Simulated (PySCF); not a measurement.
C4H11NSi, SMILES C[SiH2]N=C(C)C.

Coordinates come from a B3LYP-D3(BJ)/def2-SVP optimisation. The geometry has at least one imaginary mode, so it is a saddle point at that level. The structure was generated by enumeration, and PubChem lists no compound with its InChIKey, so it may never have been made. The values are those of a single conformer.

Two levels are set side by side: PBE/def2-TZVP (PySCF) and M06-2X/def2-TZVP (PySCF). Same geometry, gas phase. Differences are taken from unrounded values.

```
quantity                     M06-2X
---------------------------  ------
orbital gap (eV)               8.46
highest occupied level (eV)   -7.96
lowest empty level (eV)        0.49
dipole moment (D)              1.60
mean polarisability (bohr³)    83.6
```

Q: What does PBE give, and how far is it from M06-2X? (An estimate is asked for; the answer gives what the named calculation found.)

A: 
| quantity | PBE | PBE minus M06-2X |
|---|---|---|
| orbital gap (eV) | 3.76 | -4.70 |
| highest occupied level (eV) | -5.27 | 2.69 |
| lowest empty level (eV) | -1.51 | -2.01 |
| dipole moment (D) | 1.47 | -0.12 |
| mean polarisability (bohr³) | 88.5 | 5.0 |

PBE's occupied levels lie high since its potential decays too fast outside the molecule; exact exchange lowers them and widens the gap. PBE's more diffuse valence density responds more strongly to a field. Differences between two approximate levels are no errors against the true value.

Rough cost on one machine, each run with all the roots and properties that it gave: M06-2X against PBE about 3 times.
